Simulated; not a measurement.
**Computed against measured: atomisation enthalpy at 298 K**

8 molecules holding an element from Na to Cl; the atomisation enthalpy at 298 K in kJ/mol, computed less measured. Shapes, held fixed at every level: PBE0-D4/def2-TZVP. Flexible molecules stand in one conformer, not always the lowest. Thermal terms are harmonic and unscaled (PBE0-D4/def2-TZVP); the spin-orbit lowering of the free atoms is taken from their spectra. Programs: an electronic-structure code. Measured values: Active Thermochemical Tables, CRC Handbook of Chemistry and Physics, NIST-JANAF tables.

Levels: A = HF/def2-TZVPP; B = r2SCAN-D4/def2-TZVPP; C = B2PLYP/def2-TZVPP.

```csv
molecule,from tabulated heats,A,B,C
PF3 (SMILES FP(F)F),1513,-548,-16,-32
CHCl2F (dichlorofluoromethane),1541,-545,+16,-33
SiCl4 (silicon tetrachloride),1598,-433,+20,-57
C2H3ClO (acetyl chloride),2700,-833,+24,-28
SF6 (sulfur hexafluoride),1974,-1022,+38,-76
S8 (SMILES S1SSSSSSS1),2115,-1228,+105,-97
"C3H6S2 (1,3-dithiolane)",4003,-1194,-4,-85
C3H7Cl (1-chloropropane),3930,-1011,+6,-46
```

Question: Which level does best on this set, which worst, and which err to one side?

Answer: 
```tsv
level	kind	mean error	mean absolute error	worst case
HF/def2-TZVPP	Hartree–Fock	-851.8	851.8	S8
r2SCAN-D4/def2-TZVPP	meta-GGA	+23.6	28.6	S8
B2PLYP/def2-TZVPP	double hybrid	-56.8	56.8	S8
```

On this set r2SCAN-D4/def2-TZVPP has the smallest mean absolute error and HF/def2-TZVPP the largest. HF/def2-TZVPP is too low in 8 of 8; r2SCAN-D4/def2-TZVPP is too high in 6 of 8; B2PLYP/def2-TZVPP is too low in 8 of 8. The heats of C3H7Cl (1-chloropropane) come from older tables and can be uncertain by 10 kJ/mol or more. Heats of the atoms come from ATcT where it has them. Hartree–Fock lacks correlation and underbinds. The set is small.

Time and hardware: 32 timed runs behind this (inputs of 4 to 11 atoms) took 1.3 s to 7.6 min of wall time each (median 9.5 s), on 2 to 4 threads of various AMD EPYC, Arm Neoverse and Intel Xeon processors (where recorded), plus one NVIDIA H100 GPU for 4 of the runs. Some hosts and some GPUs were shared with other jobs. The program was a development build.
